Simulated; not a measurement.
Bk XIV, configuration [Hg] 5f1 6p3 (not the ground configuration). Method: scalar-relativistic Kohn-Sham, LDA (Slater exchange, Perdew-Wang correlation), spin-polarised, spherical densities, finite nucleus; open shells are filled with parallel spins first (spin-orbit coupling, left out, can overturn this in heavy ions); Fermi nuclear charge, rms radius 5.82 fm (estimated from 0.836 A^(1/3) + 0.57 fm); computed with a radial shooting solver on a logarithmic mesh with Libxc functionals.

Normalised radial functions P(r) = r R(r), r in bohr:

```
   r/bohr * 5d up, o 5d down, + 5f down (the largest magnitude, 1.31, reaches the edge; | marks zero, & curves that meet)
 0.001054                             &
 0.001611                             &
 0.002481                             &
 0.003791                             &
 0.005793                             &
 0.008923                             &
  0.01363                             +&
  0.02083                             + &
  0.03209                             +   &
  0.04904                             |+      &
  0.07494                             |  +       &
   0.1154                             |      &+
   0.1764                     &       |            +
   0.2695             &               |          +
   0.4151                          +  |   &
   0.6344        +                    |                          &
   0.9694      +                      |                   &
    1.493                   +         |    &
    2.282                            +&
    3.486                             &
```

5d up: eigenvalue -353.54 eV, 2 radial nodes at r = 0.145, 0.390 bohr, <r> = 0.756 bohr, 90 % of the charge inside 1.09 bohr. 5d down: eigenvalue -351.75 eV, 2 radial nodes at r = 0.145, 0.390 bohr, <r> = 0.753 bohr, 90 % of the charge inside 1.08 bohr. 5f down (empty): eigenvalue -220.10 eV, 1 radial node at r = 0.387 bohr, <r> = 0.907 bohr, 90 % of the charge inside 1.34 bohr.

The calculation behind this took 0.24 s on one thread (processor not recorded).
